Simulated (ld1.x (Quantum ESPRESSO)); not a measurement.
Pseudopotential generation for thallium (Tl): PAW, LDA (PZ), scalar-relativistic.

* Element: thallium
* Generator: ld1.x (Quantum ESPRESSO) 7.5
* Type: PAW
* Functional: LDA (PZ)
* Relativity: scalar-relativistic
* Frozen core: [Xe]
* Valence charge: 27
* Reference configuration: 4f14 5d10 6s1 6p0 (charge +2)
* Partial waves: 6s (bound): rcut 1.95, rcutus 2.15 bohr; 6s channel at -1.55 Ry: rcut 1.95, rcutus 2.15 bohr; 6p (bound, empty): rcut 2.15, rcutus 2.30 bohr; 6p channel at 0.1 Ry: rcut 2.15, rcutus 2.30 bohr; 5d (bound): rcut 1.85, rcutus 2.30 bohr; 5d channel at -1.35 Ry: rcut 1.85, rcutus 2.30 bohr; 4f (bound): rcut 0.55, rcutus 0.70 bohr; 4f channel at -4.4 Ry: rcut 0.55, rcutus 0.70 bohr
* Local potential: all-electron potential smoothed inside 1.20 bohr (lloc = -2)
* Core correction: a·sin(br)/r model core, default radius (ld1.x builds one for every PAW set, though the input has nlcc=.false.)
* Augmentation charge: PSQ, inside the norm-conserving radii

All-electron outer shells of the reference configuration (LDA (PZ), scalar-relativistic, ld1.x):

| shell | level (eV) | outermost node (bohr) | outermost maximum (bohr) |
| --- | --- | --- | --- |
| 5s | -149.33 | 0.46 | 0.80 |
| 4f | -132.45 | – | 0.36 |
| 5p | -94.29 | 0.50 | 0.90 |
| 5d | -33.42 | 0.53 | 1.11 |
| 6s | -25.82 | 1.04 | 2.00 |
| 6p | -16.32 | 1.21 | 2.50 |

Calculated quality:

```
Ghost test                                : ghost states, extra bound levels that the all-electron valence spectrum of the same l lacks: s at -119.7 eV, p at -36.5 eV (d not tested); a true bound ghost makes a file unfit for plane-wave use (spherical-Bessel basis up to 400 Ry, 20 bohr box)
Configuration tests                       : test run stopped at test 3 of 9 (negative rho)
Lowest eigenvalue of the overlap operator : -11.26 (d channel); it is negative, so in a basis up to 400 Ry S is not positive definite and the file is unfit for use
Density cutoff estimated by the generator : 1890 Ry
```

Note: ghost states, extra bound levels that the all-electron valence spectrum of the same l lacks: s at -119.7 eV, p at -36.5 eV (d not tested). A true bound ghost makes a file unfit for plane-wave use. Its overlap operator is not positive definite in a basis up to 400 Ry (lowest eigenvalue d -11.26), so the file is unfit for use: the generalised eigenproblem breaks down once the basis is large enough, and its test numbers describe a broken file.

Generation and tests took about 5.2 s on one core of a shared server CPU.
